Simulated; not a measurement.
`O=C=[N][Ga]([N]=C=O)[N]=C=O`. Total charge 0; spin multiplicity 1. Correlated methods include outer-core shells of Ga, which these sets cover unevenly. Scalar relativity is left out up to krypton.

Cartesian coordinates in Å:
```
O 3.683 -1.283 -0.718
C 2.563 -1.171 -0.432
N 1.402 -1.133 -0.116
Ga 0.000 0.000 0.000
N -1.598 -0.598 0.594
C -2.147 -1.593 0.992
O -2.742 -2.511 1.383
N 0.195 1.730 -0.478
C -0.416 2.764 -0.560
O -0.941 3.795 -0.665
```

Problem. Give the diagnostics of a CCSD(T)/def2-TZVPP run (frozen core). (Best estimate.)

Solution. The program gave: T1 = 0.0173, largest single amplitude 0.036, largest double 0.025, (T) share of the correlation energy 4.9 %, 11 CCSD cycles. The RHF solution is stable towards an unrestricted one. T1 lies under the customary mark of 0.02 for closed shells.
